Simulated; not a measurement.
Worked example: C3H4BrF + CH3Br → C3H5F + CH2Br2

Species: C3H4BrF `FC/C=C/Br`, singlet; CH3Br (bromomethane) `CBr`, singlet; C3H5F (allyl fluoride) `C=CCF`, singlet; CH2Br2 (dibromomethane) `BrCBr`, singlet. The partners trade Br for H; both sit on C, so the bond types are kept.

Shapes, held fixed at every level: PBE0-D4/def2-TZVP. Flexible molecules stand in one conformer, not always the lowest. Programs: an electronic-structure code. Electronic energies: no zero-point or thermal term.

At CCSD(T)/def2-TZVPP; 1 Eh = 2625.50 kJ/mol:

```
species   energy (Eh)
C3H4BrF  -2788.923941
  CH3Br  -2612.542543
  C3H5F   -216.815539
 CH2Br2  -5184.644088
```

Problem. Work out ΔE of the reaction at this level.

Solution. 
1. Products less reactants: (-216.815539) + (-5184.644088) − [(-2788.923941) + (-2612.542543)] = 0.006857 Eh = +18.0 kJ/mol.

Other levels give +17.0 (wB97M-V/def2-TZVPP) to +20.8 kJ/mol (r2SCAN-D4/def2-TZVPP). No measured value is set beside it here. Relativity is left out for Br. Outer-core shells of Br are correlated, in sets that cover them unevenly.

Time and hardware: 32 timed runs behind this (inputs of 5 to 9 atoms) needed 1.2 s to 2.2 min of wall time each (median 3.9 s), on 1 to 4 threads of various AMD EPYC and Arm Neoverse processors (where recorded). Some hosts were shared with other jobs. The program was a development build.
